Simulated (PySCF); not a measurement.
Precursor series Ti CH3-SH. Isolated molecules, 0 K electronic values unless said otherwise. One relaxed conformer stands for each flexible species; it need not be the lowest.

Method: PySCF 2.14.0 with B3LYP-D3(BJ)/def2-TZVP // BP86-D3(BJ)/def2-SVP. B3LYP has the VWN-RPA correlation part, as in Gaussian. 

```tsv
species	HOMO–LUMO gap (eV)	LUMO (eV)	charge on the central atom (Mulliken) (e)
0 of 4 CH3 replaced by SH	5.62	-1.66	1.25
1 of 4 CH3 replaced by SH	5.04	-2.20	1.07
2 of 4 CH3 replaced by SH ([Ti(CH3)2(SH)2])	4.87	-2.51	0.97
3 of 4 CH3 replaced by SH	4.68	-2.85	0.85
4 of 4 CH3 replaced by SH ([Ti(SH)4])	4.39	-3.17	0.76
```
